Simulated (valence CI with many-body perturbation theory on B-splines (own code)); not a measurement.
# Og37+: what the settings do

Computed by valence CI with perturbative core correlation (CI+MBPT): three valence electrons over a frozen Dirac-Fock core [Xe] 4f14 5d10, a basis of 5 s, 5 p, 5 d, 5 f, 2 g functions for each j, with the one-electron correlation potential Σ1 (screened to all orders), the two-electron term Σ2, the three-electron term Σ3, Breit, model QED; selected single and double excitations, second order for the rest (own B-spline code, finite nucleus).

The last digits are not significant, and no measured levels were compared; by estimate large intervals hold to a few tenths of a per cent, small ones and those within an open d or f shell to about a per cent. The start configuration was taken from a lighter ion of the sequence.

The reference run has the lowest level (5f5/2^3) J=9/2 and an ionisation energy of 1183.33 eV. Its largest variational space holds 2294 state functions.

Levels are named by their leading jj configuration (3d3/2^4 stands for four electrons in 3d with j = 3/2), which in mixed levels can hold well under half, so a name can repeat and another be missing. Letters in brackets count levels of one name in rising energy.

Changed runs:
A. core polarisation of operators on → off
B. hole-hole ladder in Σ2 on → off; averaging of valence orbitals over low configurations on → off
C. box radius (bohr) 4.9592 → 5.45
D. scale of Σ1 1 → -1 (bad on purpose)

Excitation energies of the reference run in cm⁻¹, and shifts in cm⁻¹:

| Level | Reference | A | B | C | D |
| --- | --- | --- | --- | --- | --- |
| (5f5/2^3) J=3/2 | 30829 | 0 | +1903 | -0.1 | -78 |
| (5f5/2^3) J=5/2 | 51640 | 0 | +2901 | -0.1 | -194 |
| (5f5/2^2 5f7/2) J=11/2 [a] | 95713 | 0 | -515 | 0 | -3005 |
| (5f5/2^2 5f7/2) J=9/2 [a] | 112239 | 0 | +611 | 0 | -2991 |
| (5f5/2^2 5f7/2) J=5/2 [a] | 123203 | 0 | +1252 | -0.1 | -3072 |
| (5f5/2^2 5f7/2) J=3/2 [a] | 124293 | 0 | +1442 | -0.1 | -3076 |
| (5f5/2^2 5f7/2) J=13/2 | 125029 | 0 | -524 | 0 | -3144 |
| (5f5/2^2 5f7/2) J=7/2 [a] | 125896 | 0 | +1304 | -0.1 | -3069 |
| (5f5/2^2 5f7/2) J=7/2 [b] | 139472 | 0 | +1776 | -0.1 | -3179 |
| (5f5/2^2 5f7/2) J=15/2 | 140456 | 0 | -887 | 0 | -3132 |
| (5f5/2^2 5f7/2) J=5/2 [b] | 147859 | 0 | +2422 | -0.2 | -3080 |
| (5f5/2^2 5f7/2) J=1/2 | 148829 | 0 | +2529 | -0.2 | -3119 |
| Ionisation energy (eV) | 1183.33 | 0 | -0.14 | -0.00038 | -6.60 |

No effect on these energies: A.

Cost: 5 timed runs behind this took 1.7 to 1.9 min of wall time each (median 1.9 min), on one thread of Arm Neoverse N1. The hosts were shared, so the times are rough.
